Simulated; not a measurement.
Values are calculated unless marked as measured or tabulated.
Ds I, configuration [Rn] 5f14 6d9 7s1 (a chosen configuration; the ground configuration is not known).

Code: a radial shooting solver on a logarithmic mesh with Libxc functionals. Model: non-relativistic Kohn-Sham, TPSS, spin-polarised, spherical densities, point nucleus; open shells are filled with parallel spins first (spin-orbit coupling, left out, can overturn this in heavy ions); meta-GGA in the generalised Kohn-Sham scheme; relativity is left out, which matters for an element this heavy.

Energy parts (hartree):
part                       energy
total                 -39229.3809
kinetic                39222.8334
electron-nucleus      -93024.5202
Hartree                15154.9468
exchange-correlation    -582.6409

Orbitals (lengths in bohr, moments of r in powers of bohr; <r^-3> diverges for s and p1/2; r(90%) holds 90 % of the orbital's charge):
orbital  occ.  eigenvalue (hartree)  r(90%)  <r^-3>   <1/r>      <r^2>
1s up       1             -5352.576  0.0244       -   109.5  0.0002516
1s down     1             -5352.576  0.0244       -   109.5  0.0002516
2s up       1             -962.5418  0.0873       -   26.15   0.003814
2s down     1             -962.5404  0.0873       -   26.15   0.003814
2p up       3             -936.5576  0.0773   49120   26.20   0.002788
2p down     3             -936.5565  0.0773   49120   26.20   0.002788
3s up       1             -257.5262   0.204       -   10.46    0.02237
3s down     1             -257.5257   0.204       -   10.46    0.02237
3p up       3             -244.3396   0.196   11550   10.44    0.02024
3p down     3             -244.3391   0.196   11550   10.44    0.02024
3d up       5             -219.7744   0.175    2142   10.41    0.01507
3d down     5             -219.7735   0.175    2142   10.41    0.01507
4s up       1             -71.69514   0.411       -   4.913    0.09443
4s down     1             -71.69448   0.411       -   4.913    0.09442
4p up       3             -65.22337   0.411    3252   4.845    0.09316
4p down     3             -65.22256   0.411    3252   4.845    0.09316
4d up       5             -53.09010   0.408   567.1   4.719    0.08870
4d down     5             -53.08898   0.408   567.1   4.719    0.08870
4f up       7             -36.02342   0.389   159.9   4.538    0.07593
4f down     7             -36.02228   0.389   159.9   4.538    0.07593
5s up       1             -17.03417   0.799       -   2.407     0.3623
5s down     1             -17.03236   0.799       -   2.407     0.3624
5p up       3             -14.22964   0.825   896.3   2.325     0.3823
5p down     3             -14.22787   0.825   896.1   2.324     0.3823
5d up       5              -9.15303   0.890   139.3   2.148     0.4332
5d down     5              -9.15104   0.890   139.3   2.148     0.4331
5f up       7              -2.72218    1.08   28.91   1.799     0.5998
5f down     7              -2.71836    1.08   28.94   1.800     0.5986
6s up       1              -2.51531    1.73       -   1.064      1.664
6s down     1              -2.49846    1.72       -   1.066      1.658
6p up       3              -1.62844    1.92   159.8  0.9657      2.006
6p down     3              -1.60866    1.91   160.9  0.9683      1.995
6d up       5              -0.29668    2.85   13.98  0.7002      4.035
6d down     4              -0.26884    2.82   14.25  0.7055      3.976
7s up       1              -0.14353    5.52       -  0.3382      15.55
7s down     0              -0.11070    5.75       -  0.3267      16.77

The highest occupied level is 7s up at -3.906 eV. Virial ratio -V/T = 2.00017. The electron density at the nucleus is 9.666e+05 e/bohr^3. The spin density at the nucleus is 14.78 e/bohr^3 (1s 0.03, 2s -0.04, 3s -0.05, 4s 0.02, 5s 0.21, 6s -1.06, 7s 15.68).

The calculation behind this took 0.36 s on one thread (processor not recorded).
